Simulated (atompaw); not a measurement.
**Logarithmic derivatives: copper, PAW (atompaw)**

Cu, PAW, made with atompaw 4.2.0.5 (PBEsol, scalar-relativistic). Core [Ne] 3s2, reference 3p6 3d10 4s0.75 4p0 (charge +0.25). Waves: 4s (bound): rc 2.10 bohr; 4s channel at 0.35 Ry: rc 2.10 bohr; 3p (bound): rc 1.15 bohr; 4p (bound, empty): rc 2.10 bohr; 3d (bound): rc 1.65 bohr; 3d channel at 0.4 Ry: rc 1.65 bohr. Local part: bessel scheme, radius 1.65 bohr. Core correction: smooth core density matched at 1.86 bohr. Augmentation charge: besselshape compensation charge, radius 1.60 bohr; PAW radius 2.10 bohr; waves and projectors: custom polynom2 7 10 vanderbiltortho.

The phase is arctan(r·u′/u) with u = r·R(r), unwrapped; energies in Ry, scanned from -7 to 5 Ry. A pole is an energy at which the radial function vanishes at the test radius. The pseudo phase is shifted by a multiple of π to meet the all-electron one at the reference energy, and phase errors are pseudo minus all-electron; the curves can meet again beyond the range given. Levels narrower than the energy grid can be missing from the lists of poles.

```
channel  radius (bohr)  reference energy (Ry)  poles, all-electron  poles, pseudo  unbroken range about the reference energy with phases within 0.05 rad  phase error 1 Ry above the reference energy (rad)
      s           2.11                  -0.46                 3.02     2.96, 4.75                                                              below 4.0                                             -0.000
      p           2.11                  -0.14          -5.40, 4.37    -5.40, 4.72                                                        the whole range                                             +0.009
      d           2.11                  -0.52                -0.27          -0.27                                                              below 2.6                                             +0.000
```

Phases in the s channel:

| E (Ry) | all-electron | pseudo |
| --- | --- | --- |
| -7.00 | 1.377 | 1.374 |
| -6.52 | 1.368 | 1.365 |
| -6.04 | 1.357 | 1.356 |
| -5.56 | 1.345 | 1.344 |
| -5.08 | 1.332 | 1.331 |
| -4.60 | 1.315 | 1.315 |
| -4.12 | 1.296 | 1.295 |
| -3.64 | 1.271 | 1.270 |
| -3.16 | 1.239 | 1.239 |
| -2.68 | 1.196 | 1.196 |
| -2.20 | 1.135 | 1.134 |
| -1.72 | 1.039 | 1.039 |
| -1.24 | 0.872 | 0.872 |
| -0.76 | 0.539 | 0.539 |
| -0.28 | -0.114 | -0.114 |
| 0.20 | -0.789 | -0.789 |
| 0.68 | -1.141 | -1.141 |
| 1.16 | -1.317 | -1.317 |
| 1.64 | -1.419 | -1.420 |
| 2.12 | -1.487 | -1.488 |
| 2.60 | -1.536 | -1.539 |
| 3.08 | -1.575 | -1.581 |
| 3.56 | -1.609 | -1.624 |
| 4.04 | -1.640 | -1.691 |
| 4.52 | -1.669 | -4.499 |
| 5.00 | -1.701 | -4.762 |

The atompaw run behind this took 4.2 s on one thread (processor not recorded).
